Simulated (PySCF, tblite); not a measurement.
Compound: C₈H₆O₂P₂.
Structure used (GFN2-xTB), in Å, numbered top down from 1:
```xyz
18
C8H6O2P2 angstrom
C     -0.970   -2.301    1.382
C     -1.080   -1.196    0.922
C     -1.288    0.092    0.378
P     -2.787    0.857    0.885
C     -2.764    2.353    0.025
P     -1.653    3.027   -1.120
C     -0.420    1.809   -1.197
C     -0.341    0.614   -0.507
C      0.886   -0.203   -0.778
O      1.265   -0.519   -1.876
O      1.532   -0.501    0.353
C      2.702   -1.293    0.217
H     -0.842   -3.264    1.777
H     -3.629    2.981    0.225
H      0.400    2.023   -1.874
H      3.383   -0.846   -0.511
H      2.436   -2.297   -0.120
H      3.161   -1.330    1.201
```

Method: PBE0/pcSseg-1 in PySCF (dipole) on a GFN2-xTB geometry, gas phase.

Take the most abundant isotopes and a rigid rotor. The values belong to one conformer with, in the numbering `[CH:1]#[C:2][c:3]1[p:4][cH:5][p:6][cH:7][c:8]1[C:9](=[O:10])[O:11][CH3:12]`, C7–C8–C9–O10 -53°, C8–C9–O11–C12 179°.

Give the principal moments of inertia and the rotational constants in GHz.

Ia = 431.95, Ib = 891.27, Ic = 1240.47 u·Å²; 505379 MHz·u·Å²/I gives 1170, 567.0 and 407.4 MHz, that is A = 1.1700, B = 0.5670, C = 0.4074 GHz.

Classify the top.

An asymmetric top; Ray's κ = -0.581.

What does the inertial defect say?

Not planar: Δ = Ic − Ia − Ib = -82.74 u·Å². For a rigid frame Δ = −2 Σ m c², so Σ m c² = 41.37 u·Å² lies off the ab plane: 3.61 from hydrogen and 37.76 from heavier atoms. The atom farthest from that plane is 1.65 Å away.

Where do the levels up to J = 3 lie, in MHz?

Above 0(0,0):
J = 1: 1(0,1) 974, 1(1,1) 1577, 1(1,0) 1737
J = 2: 2(0,2) 2896, 2(1,2) 3367, 2(1,1) 3846, 2(2,1) 5654, 2(2,0) 5682
J = 3: 3(0,3) 5713, 3(1,3) 6035, 3(1,2) 6989, 3(2,2) 8578, 3(2,1) 8711, 3(3,1) 12008, 3(3,0) 12011

Which lines would a microwave search look for?

The dipole components are |μa| = 1.29 D, |μb| = 0.83 D, |μc| = 1.40 D. The squared components, which scale the intensities, stand as 0.85 : 0.35 : 1.00 (a : b : c). Some lines, for components of 0.1 D or more:

| type | branch | J(Ka,Kc) | MHz | lower level (cm⁻¹) |
| --- | --- | --- | --- | --- |
| a | Q | 2(1,1) ← 2(1,2) | 479 | 0.112 |
| c | Q | 1(1,1) ← 1(0,1) | 603 | 0.033 |
| a | R | 2(1,2) ← 1(1,1) | 1789 | 0.053 |
| a | R | 2(0,2) ← 1(0,1) | 1921 | 0.033 |
| b | Q | 2(2,1) ← 2(1,2) | 2288 | 0.112 |
| a | R | 3(1,2) ← 2(1,1) | 3144 | 0.128 |
| b | Q | 3(3,0) ← 3(2,1) | 3300 | 0.291 |
| c | R | 2(2,0) ← 1(1,0) | 3945 | 0.058 |
| c | R | 2(2,1) ← 1(1,1) | 4077 | 0.053 |
| b | Q | 4(4,0) ← 4(3,1) | 4717 | 0.533 |
| c | R | 3(2,1) ← 2(1,1) | 4866 | 0.128 |
| b | R | 3(3,0) ← 2(2,1) | 6356 | 0.189 |
| c | R | 4(2,3) ← 3(1,3) | 6419 | 0.201 |
| b | R | 4(3,1) ← 3(2,2) | 7396 | 0.286 |

Its GFN2-xTB frequencies are all real (lowest 24 cm⁻¹). No vibrational averaging or centrifugal distortion is included, and the geometry carries the error of its method. A rigid rotor knows nothing of internal rotation, which can split or shift real lines.

One of the runs behind this, the PBE0/pcSseg-1 NMR shielding run (18 atoms in its input), took 2.9 min on one thread (processor not recorded).
